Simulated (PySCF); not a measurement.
Relativistic effects on the NMR shieldings of Hf(eta5-pyrrolyl)Cl3, C₄H₄Cl₃HfN

Geometry (Å), atoms numbered from 1 in this order:
```xyz
13

Hf   -0.1143   -0.3121   -1.2844
N    -0.7529   -1.0604    0.8672
C    -1.2095    0.2244    0.8385
C    -0.1409    1.1433    0.8719
C     1.0348    0.3645    0.9479
C     0.6069   -0.9785    0.9526
H    -2.2772    0.4380    0.7682
H    -0.2100    2.2289    0.8239
H     2.0627    0.7226    0.9682
H     1.2214   -1.8800    0.9870
Cl    2.0858   -0.3234   -2.1140
Cl   -1.1427    1.5363   -2.3066
Cl   -1.1337   -2.1558   -2.2982
```

Method: GIAO shieldings at PBE0/pcSseg-1 (x2c-TZVPall-2c with s functions decontracted on Hf, pcSseg-1 with s functions decontracted on Cl), gas phase, finite nuclei, structure from PBE0-D3(BJ)/def2-SVP; PySCF integrals, density fitting.

Equivalent atoms are averaged.

Isotropic shieldings, SFX2C-1e:
```json
{"atoms": "Hf1", "σ (ppm)": "4540"}
{"atoms": "Cl11/Cl12/Cl13", "σ (ppm)": "528.8"}
{"atoms": "N2", "σ (ppm)": "-47.6"}
{"atoms": "C3/C6", "σ (ppm)": "47.2"}
{"atoms": "C4/C5", "σ (ppm)": "52.7"}
{"atoms": "H7/H10", "σ (ppm)": "23.74"}
{"atoms": "H8/H9", "σ (ppm)": "24.04"}
```

Question: Give the shieldings of the two-component calculation and the changes.

Answer: 
```tsv
atoms	place against the nearest atom past Zn	spin change	σ, full (ppm)
Hf1	itself	+3160	7700
Cl11/Cl12/Cl13	bonded	+33.5	562.3
N2	bonded	+0.6	-47.0
C3/C6	bonded	-0.5	46.7
C4/C5	bonded	0.0	52.7
H7/H10	2 bonds away	+0.05	23.79
H8/H9	2 bonds away	-0.06	23.98
```

Spin change: spin–orbit X2C less spin-free X2C; at a heavy nucleus it also holds the spin-dependent field terms, which shield all compounds of the element alike (a few ppm at F already). Among H and C the largest spin change is at C3/C6 (bonded): deshielded by 0.5 ppm, so its chemical shift rises against a spin-free estimate.

Question: How much does spin–orbit coupling lower the total energy, and what happens to the HOMO–LUMO gap?

Answer: With screened-nuclear spin–orbit coupling the energy falls by 267.2 eV, nearly all of it in the cores of the heavy atoms; the gap goes from 6.11 to 6.07 eV.

Of two timed runs behind this (inputs of 13 atoms), the shorter took 3.4 min of wall time and the longer 13 min, on one thread of Intel Xeon Platinum 8488C. The hosts were shared with other jobs, which can slow a run.
